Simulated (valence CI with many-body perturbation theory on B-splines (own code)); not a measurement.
**Cm14+ in brief**

Calculated by relativistic CI+MBPT: four valence electrons over a frozen Dirac-Fock core [Xe] 4f14 5d10, a basis of 7 s, 7 p, 7 d, 7 f, 4 g, 2 h functions for each j, with the one-electron correlation potential Σ1 (screened to all orders), the two-electron term Σ2, the three-electron term Σ3, Breit, model QED; selected single and double excitations, second order for the rest, scaled by the run's own slope (own B-spline code, finite nucleus).

No measured levels were compared; by estimate terms of the open shell hold to a few per cent of their energy, and close levels can change places; configurations with another count of f electrons can be misplaced by thousands of cm⁻¹. Among the levels kept, up to 290 cm⁻¹ of a level comes from second order outside the variational space, and about a tenth of that is noise between levels of different J, which matters for small intervals.

Levels are named by their leading jj configuration (3d3/2^4 stands for four electrons in 3d with j = 3/2), which in mixed levels can hold well under half, so a name can repeat and another be missing.

Rates and lifetimes use the calculated energies. Strong lines usually hold to 10 to 20 %, long lifetimes can be off by a factor of two.

(1) What is the ground level?

(2) Among levels below 490310 cm⁻¹, which E1 lines absorb most strongly from the ground level?

(3) What is the ionisation energy?

(4) Where does the other parity begin?

(5) Name the longest-lived excited levels whose lifetime is computed, and their main decay.

## Answers

(1) (6s^2 6p1/2^2) J=0, composition 70 % 6s²6p² ³P + 28 % 6s²6p² ¹S.

(2) to (6s 6p1/2^2 6p3/2) J=1 at 24.79 nm, f = 0.503; to (5f5/2^2 5f7/2 6s) J=1 at 24.43 nm, f = 0.289; to (5f5/2 5f7/2 6s 6p1/2) J=1 at 28.40 nm, f = 0.0339.

(3) 250.36 eV; NIST lists 253 ± 12 eV (theoretical).

(4) At (5f5/2 6s 6p1/2^2) J=2, 259570 cm⁻¹.

(5) (5f5/2 6s^2 6p1/2) J=2 at 56492 cm⁻¹ lives 88.4 ms, mostly by E2 to (6s^2 6p1/2^2) J=0; (5f7/2 6s^2 6p1/2) J=3 at 68523 cm⁻¹ lives 41.0 ms, mostly by M1 to (5f5/2 6s^2 6p1/2) J=2; (5f7/2^2 6s^2) J=6 at 139370 cm⁻¹ lives 23.8 ms, mostly by M1 to (5f5/2 5f7/2 6s^2) J=5. The lifetime of (5f5/2 6s^2 6p1/2) J=3 is too uncertain to give, and may be longer.

The calculation behind this took 4.7 min of wall time on one thread of Intel Xeon at 2.3 GHz. The host was shared, so the time is rough.
